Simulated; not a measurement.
One change: `[AlH2][SiH2]CS[SiH3]` becomes `CC[SiH2][AlH2]`.

PBE0-D4/def2-TZVP geometries, multiplicity 1. Each molecule was computed in one conformer, which needn't be the lowest.

| property | `[AlH2][SiH2]CS[SiH3]` |
| --- | --- |
| LUMO energy (PBE/def2-TZVPP) / eV | -1.78 |
| HOMO–LUMO gap (PBE0/def2-TZVPP) / eV | 5.96 |
| LUMO energy (PBE0/def2-TZVPP) / eV | -0.93 |
| HOMO energy (PBE/def2-TZVPP) / eV | -5.86 |
| LUMO energy (B3LYP/def2-TZVPP) / eV | -1.08 |
| size of the dipole moment (B3LYP/def2-TZVPP) / D | 3.16 |

(1) What does the change do to each property? (An estimate is asked.)

## Answers

(1) The program gave:
```
                                        property  `CC[SiH2][AlH2]`  shift
               LUMO energy (PBE/def2-TZVPP) / eV             -2.72  -0.94
            HOMO–LUMO gap (PBE0/def2-TZVPP) / eV              5.28  -0.68
              LUMO energy (PBE0/def2-TZVPP) / eV             -1.96  -1.03
               HOMO energy (PBE/def2-TZVPP) / eV             -6.17  -0.31
             LUMO energy (B3LYP/def2-TZVPP) / eV             -2.15  -1.07
size of the dipole moment (B3LYP/def2-TZVPP) / D              0.93  -2.23
```

With PBE0 the HOMO falls by 0.35 eV and the LUMO falls by 1.03 eV, so the gap narrows by about 0.68 eV. PBE moves the HOMO by -0.31 eV and ωB97M-V by -0.35 eV. Dipoles are sizes alone; their direction can turn.

B3LYP here is the variant with VWN-RPA as its local correlation; programs differ in this.

Positive LUMOs are unbound, so they and the gaps depend on the basis.

Wall-clock times of runs on species here (13 to 14 atoms): PBE0-D4/def2-TZVPP single point (2 runs), 3.4 to 7.5 s each; wB97M-V/def2-TZVPP single point (2 runs), 13 to 26 s each; PBE0-D4/def2-TZVP relaxation (2 runs), 33 to 63 s each. They ran on 4 threads of Arm Neoverse V1. The hosts were shared, and the program was a development build.
